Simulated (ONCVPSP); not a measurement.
# What one change does to a pseudopotential (nobelium, ONCV)

nobelium, optimised norm-conserving Vanderbilt (ONCV), made with ONCVPSP 4.0.1 (PBE, scalar-relativistic). Core [Xe] 4f14 5d10, reference 5f14 6s2 6p6 7s0.5 (charge +1.5). Waves: 6s+7s: rc 1.70 bohr, ncon 4, nbas 7, qcut 5.8 1/bohr, 2 projectors; 6p: rc 2.35 bohr, ncon 3, nbas 7, qcut 5.7 1/bohr, 2 projectors, debl 1 Ha; d scattering state at 0.46 Ha: rc 2.00 bohr, ncon 4, nbas 9, qcut 4.3 1/bohr, 2 projectors, debl 1.9 Ha; 5f: rc 0.95 bohr, ncon 4, nbas 7, qcut 13.5 1/bohr, 1 projector. Local part: polynomial inside 0.95 bohr (lpopt 5, dvloc0 0 Ha). Core correction: Teter function, fcfact 2.25, rcfact 1.7.

In the p channel the program set the typed energies aside and used -1.345, 0.250 Ha. In the d channel the program set the typed energies aside and used 0.050, 1.950 Ha.

Change: core correction Teter function, fcfact 2.25, rcfact 2.06.

Cutoffs: the cutoffs (Ha) at which the residual kinetic energy of the hardest occupied pseudo-wave falls to 1 and 0.1 mHa per electron; they do not see the model core or the augmentation charge, which bear on the density cutoff. Errors are all-electron minus pseudo energies relative to the spin-unpolarised reference configuration.

**Question.** What does the change do?

**Answer.** The potential gets neither clearly harder nor softer (91 Ha and 202 Ha → 91 Ha and 202 Ha); both files keep a bound ghost (p, s); of the 4 tests that both files solve, the error grows in 2 and shrinks in 1 by more than 15 % and 0.3 meV (median size 4.7 → 10.3 meV). A model core, the more so a compact one, raises the density cutoff, which this test does not measure.

| quantity | base | changed |
| --- | --- | --- |
| cutoff, loose | 91 Ha | 91 Ha |
| cutoff, tight | 202 Ha | 202 Ha |
| bound ghosts | s, p | s, p |
| GHOST(+) flags under 300 eV | d at 62.6 eV | d at 62.6 eV |
| error for 5f14 6s2 6p6 7s2, meV [ΔE -12.55 eV] | +8.6 | -9.7 |
| error for 5f14 6s2 6p6 7s1, meV [ΔE -5.67 eV] | +4.0 | +0.4 |
| error for 5f14 6s2 6p6 7s0, meV [ΔE 7.27 eV] | -5.3 | -11 |
| error for 5f14 6s2 6p6 6d1 7s1, meV [ΔE -8.69 eV] | +2.7 | -12 |
| s: phases at 1.73 bohr within 0.05 rad from the reference energy up to (Ha; the scan ends near 5) | to the end of the scan | to the end of the scan |
| p: phases at 2.38 bohr within 0.05 rad from the reference energy up to (Ha; the scan ends near 5) | 4.9 | 4.9 |
| d: phases at 2.03 bohr within 0.05 rad from the reference energy up to (Ha; the scan ends near 5) | 4.1 | 4.1 |
| f: phases at 0.97 bohr within 0.05 rad from the reference energy up to (Ha; the scan ends near 5) | to the end of the scan | to the end of the scan |
| rms error of d²Exc/dni dnj with the model core, mHa | 1.74 | 3.49 |

 A true bound ghost makes a file unfit for plane-wave use even where its test errors are small: the radial tests pick states by their node count and pass the ghost by.

Of two timed runs behind this, the shorter needed 5.6 s of wall time and the longer 5.9 s, on one thread (processor not recorded).
